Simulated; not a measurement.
Problem. Md64+, configuration [Kr] 5s1 (not the ground configuration). Method: scalar-relativistic Kohn-Sham, r2SCAN, spin-polarised, spherical densities, finite nucleus; open shells are filled with parallel spins first (spin-orbit coupling, left out, can overturn this in heavy ions); meta-GGA in the generalised Kohn-Sham scheme; Fermi nuclear charge, rms radius 5.89 fm (estimated from 0.836 A^(1/3) + 0.57 fm); computed with a radial shooting solver on a logarithmic mesh with Libxc functionals. Some entries of the table are withheld. Estimate them.

orbital,occ.,eigenvalue (hartree),<r> (bohr),r(max) (bohr)
1s up,1,-5524.717,0.01181,0.006774
1s down,1,-5524.681,0.01181,0.006774
2s up,1,-1190.479,0.04944,0.04151
2s down,1,-1190.458,0.04944,0.04151
2p up,3,-981.3877,0.04743,0.03657
2p down,3,-981.3675,0.04743,0.03657
3s up,1,-411.6993,0.1264,0.1176
3s down,1,-411.6646,0.1264,0.1176
3p up,3,-353.9911,0.1320,0.1224
3p down,3,-353.9539,0.1320,0.1224
3d up,5,-312.5312,0.1202,0.1003
3d down,5,-312.4950,0.1202,0.1003
4s up,1,-195.9251,0.2526,0.2494
4s down,1,-195.8798,0.2526,0.2495
4p up,3,-174.6725,0.2679,0.2657
4p down,3,-174.6163,0.2677,0.2657
4d up,0,(1),(2),0.2606
4d down,0,(3),(4),0.2606
5s up,1,-113.6851,0.4285,0.4431
5s down,0,-112.7608,0.4268,0.4407
5p up,0,-103.8674,0.4526,0.4712
5p down,0,-102.8729,0.4531,0.4707
6s up,0,-73.10627,0.6411,0.6898

Solution. 
(1) 4d up eigenvalue (hartree): -158.0733
(2) 4d up <r> (bohr): 0.2654
(3) 4d down eigenvalue (hartree): -157.9737
(4) 4d down <r> (bohr): 0.2651

Time and hardware: the run behind this took 0.28 s of wall time on one thread (processor not recorded).
